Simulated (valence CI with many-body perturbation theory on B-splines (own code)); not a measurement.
Results of a calculation; reference values are marked as such.
**Ds CV: magnetic and hyperfine properties of the levels**

Method: valence CI with perturbative core correlation (CI+MBPT): four valence electrons over a frozen Dirac-Fock core [He], radial functions for each j: 11 s, 11 p, 10 d, 8 f, 5 g, 2 h, with the one-electron correlation potential Σ1 (screened to all orders), the two-electron term Σ2, the three-electron term Σ3, Breit, model QED; selected single and double excitations, second order for the rest, scaled by the run's own slope (own B-spline code, finite nucleus).

No measured spectrum was set against this ion. As an estimate, large intervals hold to a few tenths of a per cent, small ones and those within an open d or f shell to about a per cent. Among the levels kept, up to 1600 cm⁻¹ of a level comes from second order outside the variational space, and about a tenth of that is noise between levels of different J, which matters for small intervals.

A/g_I is the dipole constant over the nuclear g factor μ/I (μ in nuclear magnetons, uniformly magnetised nucleus), B/Q the quadrupole constant per barn. Both hold the static response of the core; the bare values leave it out. Large factors of s and p1/2 electrons are usually good to 5 to 10 %; those of open d and f shells near neutrality can be off by tens of per cent, and small factors of p3/2, d and f electrons come from cancelling terms and can be off by a factor of two or in sign, in half-filled shells by more. B is blank for J = 1/2, where it vanishes, and for nearly pure S terms. Energies count from the lowest level. Levels with J = 0 are left out.

Levels are named by their leading jj configuration (3d3/2^4 stands for four electrons in 3d with j = 3/2), which in mixed levels can hold well under half, so a name can repeat and another be missing. Letters in brackets count levels of one name in rising energy.

| Level | E (× 10³ cm⁻¹) | g | A/g_I (MHz) | A/g_I bare | B/Q (MHz/b) | B/Q bare |
| --- | --- | --- | --- | --- | --- | --- |
| (2s^2 2p1/2 2p3/2) J=1 | 81757 | 1.430 | -1.91e+07 | -1.89e+07 | 3480000 | 3480000 |
| (2s^2 2p1/2 2p3/2) J=2 | 81835 | 1.072 | 2.54e+07 | 2.54e+07 | 6820000 | 6830000 |
| (2s 2p1/2^2 2p3/2) J=2 | 86194 | 1.412 | 5.88e+07 | 5.84e+07 | 6850000 | 6860000 |
| (2s 2p1/2^2 2p3/2) J=1 | 87495 | 1.090 | -5.26e+07 | -5.20e+07 | 3640000 | 3650000 |
| (2s^2 2p3/2^2) J=2 | 164550 | 1.248 | 3190000 | 3250000 | 135000 | 135000 |
| (2s 2p1/2 2p3/2^2) J=2 [a] | 167800 | 1.504 | 3.73e+07 | 3.70e+07 | 425000 | 426000 |
| (2s 2p1/2 2p3/2^2) J=3 | 168100 | 1.234 | 5.54e+07 | 5.50e+07 | -14700 | -14800 |
| (2s 2p1/2 2p3/2^2) J=2 [b] | 169600 | 0.988 | -5020000 | -4690000 | -301000 | -301000 |
| (2s 2p1/2 2p3/2^2) J=1 [a] | 169630 | 1.269 | -6.32e+07 | -6.25e+07 | -2090000 | -2090000 |
| (2s 2p1/2 2p3/2^2) J=1 [b] | 169660 | 1.207 | 1.48e+08 | 1.47e+08 | 1740000 | 1740000 |
| (2p1/2^2 2p3/2^2) J=2 | 174320 | 1.252 | 3010000 | 3160000 | 132000 | 132000 |
| (2s^2 2p1/2 3s) J=1 | 233120 | 1.240 | 7.91e+07 | 7.88e+07 | -30900 | -30900 |
| (2s^2 2p1/2 3p1/2) J=1 | 234280 | 0.571 | 6.06e+07 | 6.05e+07 | -6990 | -7000 |
| (2s 2p1/2^2 3s) J=1 | 237320 | 1.918 | 1.46e+08 | 1.45e+08 | 5250 | 5250 |
| (2s 2p1/2^2 3p1/2) J=1 | 238660 | 1.250 | 1.28e+08 | 1.27e+08 | -9180 | -9190 |
| (2s 2p3/2^3) J=2 | 251590 | 1.399 | 5.95e+07 | 5.90e+07 | -7050000 | -7060000 |
| (2s 2p3/2^3) J=1 | 252890 | 1.099 | -5.32e+07 | -5.25e+07 | -3320000 | -3320000 |
| (2p1/2 2p3/2^3) J=1 | 256740 | 1.430 | -1.94e+07 | -1.92e+07 | -3480000 | -3490000 |
| (2p1/2 2p3/2^3) J=2 | 256820 | 1.069 | 2.55e+07 | 2.55e+07 | -7090000 | -7100000 |
| (2s^2 2p1/2 3p3/2) J=2 | 258820 | 1.106 | 2.39e+07 | 2.39e+07 | 2310000 | 2320000 |
| (2s^2 2p1/2 3p3/2) J=1 | 258850 | 1.488 | -2.18e+07 | -2.18e+07 | 1170000 | 1170000 |
| (2s^2 2p1/2 3d3/2) J=2 | 259680 | 0.704 | 2.36e+07 | 2.36e+07 | 450000 | 452000 |
| (2s^2 2p1/2 3d3/2) J=1 | 259900 | 0.820 | -2.25e+07 | -2.24e+07 | 225000 | 226000 |
| (2s 2p1/2^2 3p3/2) J=2 | 263050 | 1.444 | 5.71e+07 | 5.66e+07 | 2300000 | 2300000 |
| (2s 2p1/2^2 3p3/2) J=1 | 263180 | 1.148 | -5.55e+07 | -5.49e+07 | 1180000 | 1180000 |
| (2s 2p1/2^2 3d3/2) J=1 | 263930 | 0.480 | -5.61e+07 | -5.56e+07 | 218000 | 219000 |
| (2s 2p1/2^2 3d3/2) J=2 | 263940 | 1.047 | 5.72e+07 | 5.66e+07 | 430000 | 431000 |
| (2s^2 2p1/2 3d5/2) J=3 | 264810 | 1.061 | 1.56e+07 | 1.56e+07 | 405000 | 406000 |
| (2s^2 2p1/2 3d5/2) J=2 | 264810 | 1.273 | -1.49e+07 | -1.48e+07 | 347000 | 348000 |
| (2s 2p1/2^2 3d5/2) J=3 | 268930 | 1.287 | 3.80e+07 | 3.77e+07 | 399000 | 401000 |
| (2s 2p1/2^2 3d5/2) J=2 | 269120 | 1.043 | -3.76e+07 | -3.72e+07 | 320000 | 322000 |

The calculation behind this took 2 min of wall time on one thread of Arm Neoverse V2. The host was shared with other jobs.
